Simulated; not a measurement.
The bismuth ion Bi2+, 81 electrons, occupied as [Hg] 7s1 (not the ground configuration). Method: scalar-relativistic Kohn-Sham, r2SCAN, spin-unpolarised, spherical densities, finite nucleus; meta-GGA in the generalised Kohn-Sham scheme; Fermi nuclear charge, rms radius 5.5211 fm; computed with a radial shooting solver on a logarithmic mesh with Libxc functionals.

Normalised radial functions P(r) = r R(r), r in bohr:

```
   r/bohr * 4d, o 5s, + 6s (the largest magnitude, 1.51, reaches the edge; | marks zero, & curves that meet)
0.0009743                             *+o
 0.001575                             *+o
 0.002545                             *+ o
 0.004112                             * + o
 0.006646                             * + o
  0.01074                             *+ o
  0.01736                             &*
  0.02805                         o + |  *
  0.04533                       o  +  |       *
  0.07326                             &               *
   0.1174                             |   +    o       *
   0.1898                            *&
   0.3067  *             o       +    |
   0.4957   *                         |   +  o
   0.8011                     *       |     +                 o
    1.295                   +        *|         o
    2.092               +             *o
    3.381                        +    &
    5.464                             &
    8.831                             &
    14.27                             &
```

4d: eigenvalue -457.54 eV, 1 radial node at r = 0.188 bohr, <r> = 0.422 bohr, 90 % of the charge inside 0.628 bohr. 5s: eigenvalue -182.21 eV, 4 radial nodes at r = 0.0183, 0.0742, 0.192, 0.442 bohr, <r> = 0.834 bohr, 90 % of the charge inside 1.19 bohr. 6s: eigenvalue -33.824 eV, 5 radial nodes at r = 0.0183, 0.0740, 0.190, 0.427, 0.983 bohr, <r> = 2.02 bohr, 90 % of the charge inside 2.90 bohr.

The run behind this took 0.22 s of wall time on one thread (processor not recorded).
